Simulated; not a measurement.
All-electron atom: P in [Ne] 3s1.5 3p3 3d0.5 (fractional occupations, a model configuration).

All-electron calculation, scalar-relativistic Kohn-Sham, LDA (Slater exchange, Perdew-Wang correlation), spin-polarised, spherical densities, point nucleus; open shells are filled with parallel spins first. Program: a radial shooting solver on a logarithmic mesh with Libxc functionals.

Energy parts (eV):
part                      energy
total                  -9268.134
kinetic                 9289.622
electron-nucleus      -22088.174
Hartree                 4124.376
exchange-correlation    -593.958

Orbitals (lengths in bohr, moments of r in powers of bohr; <r^-3> diverges for s and p1/2; r(max) is where P^2 peaks; r(90%) holds 90 % of the orbital's charge):
orbital  occ.  eigenvalue (eV)    <r^-3>      <r^4>  r(90%)   r(max)
1s up       1        -2079.898         -  0.0005462   0.186  0.06784
1s down     1        -2079.411         -  0.0005459   0.186  0.06784
2s up       1        -176.9916         -     0.1949   0.822   0.4200
2s down     1        -176.4188         -     0.1923   0.819   0.4202
2p up       3        -128.4099     63.37     0.1953   0.815   0.3534
2p down     3        -127.7239     63.44     0.1912   0.812   0.3537
3s up       1         -18.2207         -      25.59    2.78    1.551
3s down   0.5         -14.8297         -      29.78    2.88    1.551
3p up       3          -9.3632     4.476      58.86    3.42    1.768
3p down     0          -6.3626     3.936      91.25    3.79    1.814
3d up     0.5          -0.4309   0.01561      44010    18.3    10.22
3d down     0          -0.2443  0.001371     130000    23.6    14.27

The highest occupied level is 3d up at -0.431 eV. The configuration is held as typed, so some empty levels lie below it. The density falls to 0.001 e/bohr^3 at r = 4.12 bohr. Summed over all electrons, <r^2> = 101.0 bohr^2, which gives a Langevin (diamagnetic) susceptibility term of -80 x 10^-6 cm^3/mol. Spin moment in Bohr magnetons: 4.

Run time: the run behind this took 0.1 s on one thread (processor not recorded).
